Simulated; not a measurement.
Reactions of `OC(O)(O)O[SiH3]`.

Gas-phase electronic energies from the program, PBE0-D4/def2-TZVP geometries. CBS: MP2 limit from def2 TZ/QZ plus the TZ coupled-cluster correction, frozen cores. This one scheme is used for every species, atoms too. DFT in def2-TZVPP. B3LYP here is the variant with VWN-RPA as its local correlation; programs differ in this. Open shells (•) are unrestricted, without spin–orbit coupling. Spin–orbit coupling would lower the free atoms: a little for C, O, Si. For Br, Ga, Ge outer-core shells are correlated without core-valence functions, so the limit isn't a true one: a few kJ/mol of doubt a bond, and 10 to 20 or more in all where bonds break to atoms. Scalar relativity is left out up to krypton. One conformer a species, not always the lowest.

```json
{"reaction": "`OC(O)(O)O[SiH3]` + H₂ → `OC(O)O[SiH3]` + H₂O", "CCSD(T)/CBS(def2) (kJ/mol)": "-43"}
{"reaction": "`OC(O)(O)O[SiH3]` + `OC(S)S` → `OC(S)S[SiH3]` + `OC(O)(O)O`", "CCSD(T)/CBS(def2) (kJ/mol)": "21"}
{"reaction": "`OC(O)(O)O[SiH3]` → C• + 6 H• + 4 O• + Si•", "CCSD(T)/CBS(def2) (kJ/mol)": "?"}
{"reaction": "`OC(O)(O)O[SiH3]` + `CO[SiH](O)O` → `CO[SiH](O)O[SiH3]` + `OC(O)(O)O`", "CCSD(T)/CBS(def2) (kJ/mol)": "-23"}
{"reaction": "`OC(O)(O)O[SiH3]` + H–F → `OC(O)(F)O[SiH3]` + H₂O", "CCSD(T)/CBS(def2) (kJ/mol)": "1"}
{"reaction": "`OC(O)(O)O[SiH3]` + `[OH][Ga]([Br])[Br]` → `[SiH3][O][Ga]([Br])[Br]` + `OC(O)(O)O`", "CCSD(T)/CBS(def2) (kJ/mol)": "-18"}
{"reaction": "`OC(O)(O)O[SiH3]` → `OC(O)(O)O` + `[SiH2]`", "CCSD(T)/CBS(def2) (kJ/mol)": "317"}
{"reaction": "`OC(O)(O)O[SiH3]` + H₂O → `OC(O)(O)O` + `O[SiH3]`", "CCSD(T)/CBS(def2) (kJ/mol)": "?"}
{"reaction": "`OC(O)(O)O[SiH3]` + H–F → `OC(O)(O)F` + `O[SiH3]`", "CCSD(T)/CBS(def2) (kJ/mol)": "?"}
{"reaction": "`OC(O)(O)O[SiH3]` + `[SiH3][NH][GeH3]` → `[SiH3][N]([SiH3])[GeH3]` + `OC(O)(O)O`", "CCSD(T)/CBS(def2) (kJ/mol)": "20"}
```

(1) Fill in the missing values. (Best estimate.)

Largest T1 diagnostic: 0.014, for `[SiH2]`.

## Answers

(1) The program gave: `OC(O)(O)O[SiH3]` → C• + 6 H• + 4 O• + Si•: +4515.0 kJ/mol; `OC(O)(O)O[SiH3]` + H₂O → `OC(O)(O)O` + `O[SiH3]`: -0.9 kJ/mol; `OC(O)(O)O[SiH3]` + H–F → `OC(O)(O)F` + `O[SiH3]`: +5.5 kJ/mol.

Wall-clock times of runs on species here (2 to 14 atoms): PBE0-D4/def2-TZVPP single point (18 runs), 0.05 to 12 s each on 2 to 4 threads, plus one NVIDIA H100 GPU for one of the runs; CCSD(T)/def2-TZVPP single point (18 runs), 0.1 s to 5.5 min each on 2 to 4 threads, plus one NVIDIA H100 GPU for 2 of the runs. They ran on various AMD EPYC, Arm Neoverse and Intel Xeon processors (where recorded). Some hosts and some GPUs were shared with other jobs. The program was a development build.
